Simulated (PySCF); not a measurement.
## Two-component Hartree-Fock for Ds⁹³⁺ (darmstadtium, charge +93)

Start: [Ne] 3s2 3p5; 3p1/2 filled at m_j = -1/2, +1/2; 3p3/2 filled at m_j = -1/2, +1/2, +3/2. Calculated with PySCF 2.14 in an even-tempered Gaussian basis (17 s from 44 bohr⁻², ratio 2.4; 15 p from 58 bohr⁻², ratio 2.4; 4 d from 200 bohr⁻², ratio 2.6; 4 f from 290 bohr⁻², ratio 2.6): generalised Hartree-Fock with the X2C-1e Hamiltonian and a Gaussian nucleus; one run each with spin-orbit coupling (SO) switched off, then screened by Boettger's factors.

```tsv
spinor shell	electrons	ε, spin-free (eV)	ε, screened SO (eV)	weight of nominal j (screened SO)	rms radius, screened SO (bohr)
1s1/2	2	-192700.9	-192429.9	1.000	0.0112
2s1/2	2	-46403.5	-46316.2	1.000	0.0456
2p1/2	2	-37698.5	-45335.7	1.000	0.0372
3s1/2	2	-18168.9	-18142.1	1.000	0.113
3p1/2	2	-15707.0	-17752.3	1.000	0.106
3p3/2	3	-15707.0	-15066.6	1.000	0.126
```

(1) Where does 2p3/2 lie, and what is the 2p spin-orbit splitting (screened SO)?

| quantity | spin-free | screened SO |
| --- | --- | --- |
| E (hartree) | -32236.18185 | -32561.63038 |
| M_J | 3/2 | 3/2 |
| ⟨J²⟩ | 3.750 | 3.750 |
| ⟨L²⟩ | 2.000 | 2.320 |
| ⟨S²⟩ | 0.750 | 1.071 |

Each row is a mean over spinors that exchange with the open shell spreads, by up to 45.792 eV (3s1/2).

Breit and QED terms are absent; they matter most for the inner s and p1/2 levels.

Densities and radii are taken from the X2C orbitals without a picture-change correction, which distorts them close to the nucleus.

Without spin-orbit coupling the j labels of p, d and f shells carry no meaning; the spin-free column gives the mean over the occupied spinors of each nl shell.

Results:

(1) At -35432.5 eV, 9903.2 eV above 2p1/2.

Timing: of two timed runs behind this, the shorter took 5.5 s of wall time and the longer 5.6 s, on one thread of AMD EPYC 7R43. The hosts were shared with other jobs, which can slow a run. Work shared with other runs, such as the integrals, isn't counted.
